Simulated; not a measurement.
The numbers below are computed, except where a source is named.
Q: Coulomb parameter of the 4d shell of the cadmium ion Cd3+ in the model configuration [Kr] 4d8 5p1, as a second difference U = [E(n + 0.25) + E(n - 0.25) - 2 E(n)] / (0.25)^2 with all orbitals relaxed. "Bare": the charge of the atom changes with n. "Screened": the 5p shell takes up the change at fixed total charge, which measures U(4d,4d) + U(5p,5p) - 2 U(4d,5p). Level of theory: Dirac Kohn-Sham, PBE, spin-unpolarised, spherical densities, point nucleus; open shells are shared between the two j in proportion to 2j + 1 (a radial shooting solver on a logarithmic mesh with Libxc functionals). Estimate both.

A: U(bare) = 16.292 eV, U(screened by 5p) = 3.737 eV.

Run times: 5 timed runs behind this needed 0.18 s of wall time each, on one thread of Arm Neoverse N1. The hosts were shared, so the times are rough.
